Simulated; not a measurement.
Excited configurations of Cf I: one electron is placed in a higher orbital outside [Rn] 5f10 7s1. The ground configuration is [Rn] 5f10 7s2. Method: scalar-relativistic Kohn-Sham, PBE, spin-polarised, spherical densities, point nucleus; open shells are filled with parallel spins first (spin-orbit coupling, left out, can overturn this in heavy ions); computed with a radial shooting solver on a logarithmic mesh with Libxc functionals. Excitation = E - E(ground); binding = E(ion) - E, where the ion is the core of charge +1; n* = 1/sqrt(2 binding) in atomic units, and the quantum defect is n - n*.

| outer orbital | excitation (eV) | binding (eV) | n* | quantum defect | eigenvalue (eV) | <r> (bohr) |
|---|---|---|---|---|---|---|
| 6d | 2.498 | 3.777 | 1.898 | 4.102 | -1.092 | 3.937 |
| 6f | 5.295 | 0.979 | 3.728 | 2.272 | -0.472 | 16.29 |
| 7p | 2.675 | 3.600 | 1.944 | 5.056 | -1.888 | 5.666 |
| 7d | 4.756 | 1.518 | 2.994 | 4.006 | -0.788 | 11.72 |
| 7f | 5.580 | 0.694 | 4.427 | 2.573 | -0.404 | 27.50 |

The Delta-SCF ionisation energy is 6.274 eV (NIST Atomic Spectra Database: 6.282 eV, measured). Self-interaction in the functional shifts the binding energies and quantum defects, so they are the method's values and not measured ones. Open shells are spherical and high-spin; term and fine-structure splittings are not resolved. Spin-orbit splitting is averaged out at the scalar-relativistic level.

Cost: 7 timed runs behind this needed 0.34 to 0.86 s of wall time each (median 0.42 s), on one thread (processor not recorded).
